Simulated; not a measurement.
Input (CCSD(T)/aug-cc-pVDZ):

Input:
```yaml
crystal:
  periodic: [false, false, false]
  atoms:
    - {symbol: C, position_ang: [-0.57153523, 0.14375636, 0.12078110]}
    - {symbol: N, position_ang: [0.73489764, -0.28738991, -0.23340796]}
    - {symbol: H, position_ang: [-0.87698954, 0.12027364, 1.22000294]}
    - {symbol: H, position_ang: [-1.32437512, -0.51032725, -0.36254457]}
    - {symbol: H, position_ang: [-0.90475479, 1.19114357, -0.18595523]}
    - {symbol: H, position_ang: [1.39104735, 0.34810127, 0.23766597]}
basis:
  gaussian:
    orbitals: aug-cc-pVDZ
total_charge: -1
magnetization: {spin_polarized: false}
correlation: {method: ccsd_t, electrons: outside_noble_gas}
output: {forces: true}
```

End of the output:

```
cycle  13  -10.48183503 eV  change   -3.1e-7 eV  update   9.0e-6
cycle  14  -10.48183307 eV  change    2.0e-6 eV  update   6.0e-6
cycle  15  -10.48183426 eV  change   -1.2e-6 eV  update   3.2e-6
cycle  16  -10.48183558 eV  change   -1.3e-6 eV  update   2.3e-6
perturbative correction -0.38308738 eV, -0.0140782014 hartree
the calculation of the forces begins
mean field evaluation 32: about -2573.1235 eV, gradient 8.2e-7 eV
Total energy: -2583.98843607 eV, -94.9598235354 hartree
Atom 0 at    -0.571535     0.143756     0.120781 Å, force    -1.015174     0.388141     0.315682 eV/Å
Atom 1 at     0.734898    -0.287390    -0.233408 Å, force     0.767872    -0.396463    -0.317136 eV/Å
Atom 2 at    -0.876990     0.120274     1.220003 Å, force     0.101772    -0.058443     0.122384 eV/Å
Atom 3 at    -1.324375    -0.510327    -0.362545 Å, force    -0.229946    -0.215273    -0.159425 eV/Å
Atom 4 at    -0.904755     1.191144    -0.185955 Å, force     0.097551     0.104352    -0.091352 eV/Å
Atom 5 at     1.391047     0.348101     0.237666 Å, force     0.277924     0.177685     0.129848 eV/Å
Dipole moment:    -0.463282     0.344398     0.271465 e Å
```
